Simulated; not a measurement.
Task: All-electron atom: Pa in [Rn] 5f2 6d0.75 7s2 7p0.25 (fractional occupations, a model configuration). Calculated with a radial shooting solver on a logarithmic mesh with Libxc functionals: scalar-relativistic Kohn-Sham, PW91, spin-unpolarised, spherical densities, finite nucleus; Fermi nuclear charge, rms radius 5.6995 fm. Some entries of the table are withheld. Estimate them.

| orbital | occ. | eigenvalue (hartree) | r(max) (bohr) | <r^2> (bohr^2) |
|---|---|---|---|---|
| 1s | 2 | -4148.895 | 0.008291 | 0.0002701 |
| 2s | 2 | -772.6145 | 0.04913 | 0.004041 |
| 2p | 6 | -644.7389 | 0.04184 | 0.003591 |
| 3s | 2 | -194.3422 | 0.1390 | 0.02588 |
| 3p | 6 | -158.7207 | 0.1414 | 0.02762 |
| 3d | 10 | (1) | 0.1155 | 0.02299 |
| 4s | 2 | -49.15781 | 0.3097 | 0.1199 |
| 4p | 6 | -37.50897 | 0.3304 | 0.1395 |
| 4d | 10 | -25.56940 | 0.3337 | 0.1526 |
| 4f | 14 | -12.84841 | 0.2907 | 0.1539 |
| 5s | 2 | -10.83712 | 0.6463 | 0.5200 |
| 5p | 6 | (2) | 0.7178 | 0.6616 |
| 5d | 10 | -3.44537 | 0.8150 | 0.9337 |
| 6s | 2 | -1.69972 | 1.383 | 2.543 |
| 6p | 6 | -0.84596 | 1.652 | 3.897 |
| 7s | 2 | -0.16587 | 3.527 | (3) |
| 5f | 2 | (4) | 1.112 | 3.287 |
| 6d | 0.75 | (5) | 2.448 | 12.68 |
| 7p | 0.25 | -0.05180 | 4.939 | 43.30 |

Result: 
(1) 3d eigenvalue (hartree): -127.1742
(2) 5p eigenvalue (hartree): -7.26100
(3) 7s <r^2> (bohr^2): 18.80
(4) 5f eigenvalue (hartree): -0.10904
(5) 6d eigenvalue (hartree): -0.10356

Cost: the run behind this took 0.19 s of wall time on one thread (processor not recorded).
